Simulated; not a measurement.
The same hydrogenolysis along the group F, Cl, Br.

Isolated molecules relaxed with PBE0-D4/def2-TZVP; ΔE leaves out vibrations. CCSD(T)/CBS adds triple-zeta CCSD(T) − MP2 to the extrapolated MP2 energy (def2 sets, frozen cores). This one scheme is used for every species. DFT in def2-TZVPP. For Br outer-core shells are correlated without core-valence functions, which leaves a few kJ/mol of doubt a bond. Scalar relativity is left out up to krypton. Each species was taken in one conformer, which may not be the lowest.

```
                                   reaction  PBE0-D4 (kJ/mol)  HF/CBS(def2) (kJ/mol)  ωB97X-V (kJ/mol)  r2SCAN-D4 (kJ/mol)  CCSD(T)/CBS(def2) (kJ/mol)
 `CO[Si](C)(O)F` + H₂ → `CO[SiH](C)O` + H–F               142                    153               149                 157                         147
`CO[Si](C)(O)Cl` + H₂ → `CO[SiH](C)O` + HCl               102                     86               100                 108                         101
`CO[Si](C)(O)Br` + H₂ → `CO[SiH](C)O` + HBr                98                     77                94                 102                          99
```

Largest T1 diagnostic: 0.011, for `CO[Si](C)(O)F`.

Wall-clock times of runs on species here: PBE0-D4/def2-TZVP relaxation (8 runs), 0.15 to 61 s each. They ran on 2 threads of AMD EPYC 7R13 (where recorded), plus one NVIDIA H100 GPU for 4 of the runs. Some shared hosts and GPUs; development build.
